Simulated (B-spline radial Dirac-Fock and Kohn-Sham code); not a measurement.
# The L2-M45M45 Auger spectrum of Ac⁷⁺

System: the Ac⁷⁺ ion in the configuration [Xe] 4f14 5d10 6s2 6p2.

The run's input, task.json:

```json
{"items": [{
  "Z": 89,
  "q": 7,
  "cfg": [[1, 0, 2], [2, 0, 2], [2, 1, 6], [3, 0, 2], [3, 1, 6], [3, 2, 10], [4, 0, 2], [4, 1, 6], [4, 2, 10], [4, 3, 14], [5, 0, 2], [5, 1, 6], [5, 2, 10], [6, 0, 2], [6, 1, 2]],
  "A": 227,
  "rrms": 5.6697,
  "do": ["binding", "quiet", "double"]
}]}
```

Command: `python xray_run.py task.json out`

Level of theory: Dirac-Fock (average of configuration) total-energy differences with a finite nucleus, the Breit interaction including its frequency dependence, and self-energy and vacuum-polarisation corrections; a radial atomic solver. The two-hole levels come from diagonalising the Coulomb interaction among the jj configurations; intensities are independent-particle Coulomb rates. Kinetic energies are from the vacuum level. Correlation energy is missing from these numbers. Open outer shells are spectators and are not coupled to the holes.

| kinetic energy (eV) | J | leading jj holes (weight) | leading LS term (weight) | intensity (%) |
| --- | --- | --- | --- | --- |
| 12119.4 | 0 | M4M4 (1.00) | ³P0 (0.54) | 1.9 |
| 12148.6 | 2 | M4M4 (1.00) | ³F2 (0.63) | 17.4 |
| 12288.2 | 4 | M4M5 (1.00) | ¹G4 (0.84) | 67.7 |
| 12289.3 | 1 | M4M5 (1.00) | ³P1 (1.00) | 1.0 |
| 12294.9 | 2 | M4M5 (1.00) | ³P2 (0.51) | 1.3 |
| 12306.8 | 3 | M4M5 (1.00) | ³F3 (1.00) | 8.4 |
| 12419.7 | 0 | M5M5 (1.00) | ¹S0 (0.54) | 0.2 |
| 12444.4 | 2 | M5M5 (1.00) | ¹D2 (0.49) | 1.6 |
| 12454.9 | 4 | M5M5 (1.00) | ³F4 (0.84) | 0.5 |

The strongest line, by its leading LS label ¹G4, lies at 12288.2 eV. The mean weight of the leading component is 1.00 in jj and 0.71 in LS coupling, so jj labels describe these levels better.

Run: 86 s of CPU time on 1 thread of Neoverse-N1 (shared host), peak memory 0.61 GiB.

Values without a named source are computed, but for edge energies of neutral atoms, which are taken from tables.
